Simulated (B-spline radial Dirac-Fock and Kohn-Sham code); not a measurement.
## Scattering functions of Dy⁴⁵⁺

System: Dy⁴⁵⁺, configuration 1s2 2s2 2p6 3s2 3p6 3d3.

Input of the calculation (task.json; shells as n, l, electrons):

```json
{"items": [{
  "Z": 66,
  "q": 45,
  "cfg": [[1, 0, 2], [2, 0, 2], [2, 1, 6], [3, 0, 2], [3, 1, 6], [3, 2, 3]],
  "A": 164,
  "rrms": 5.2218,
  "do": ["scatter"],
  "s": [0.0, 0.04, 0.05, 0.07, 0.09, 0.11, 0.14, 0.17, 0.22, 0.27, 0.34, 0.43, 0.55, 0.69, 0.87, 1.1, 1.39, 1.75, 2.21, 2.8, 3.53, 4.45, 5.62],
  "pz": [0, 0.1, 0.14, 0.2, 0.29, 0.42, 0.59, 0.85, 1.2, 1.7, 2.5, 3.5, 5.0, 7.2, 10.0, 15.0, 21.0, 30.0, 43.0, 61.0, 88.0],
  "hv_scatter": [1000, 2000, 8047.8, 17479.3, 20000, 30000, 200000, 500000]
}]}
```

Run with: `python xray_run.py task.json out`

Method: Dirac-Fock densities. Computed with a radial atomic solver. f₀ is the Fourier transform of the spherical electron density, S the Waller-Hartree incoherent function, and s = sin θ/λ. The electron scattering factor follows from the Mott-Bethe formula f_e = 0.023934 Å⁻¹·(Z − f₀)/s².

```csv
s (Å⁻¹),f₀,S,f_e (Å)
0,21.000,0.000,–
0.04,20.993,0.007,673.255
0.05,20.988,0.011,430.923
0.07,20.977,0.022,219.913
0.09,20.962,0.037,133.078
0.11,20.944,0.055,89.122
0.14,20.909,0.089,55.062
0.17,20.866,0.131,37.378
0.22,20.777,0.219,22.363
0.27,20.665,0.328,14.884
0.34,20.472,0.515,9.426
0.43,20.165,0.810,5.933
0.55,19.660,1.291,3.666
0.69,18.947,1.958,2.365
0.87,17.877,2.935,1.522
1.1,16.339,4.293,0.982
1.39,14.301,6.025,0.640
1.75,11.897,8.007,0.423
2.21,9.385,10.111,0.277
2.8,7.250,12.141,0.179
3.53,5.820,13.927,0.116
4.45,4.768,15.549,0.074
5.62,3.646,17.045,0.047
```

f₀ starts at the number of electrons, 21, and has fallen to half at s ≈ 2.01 Å⁻¹. The sum of ⟨r²⟩ over the electrons is 0.6313 bohr². For an ion f_e diverges as s goes to zero, because of the net charge.
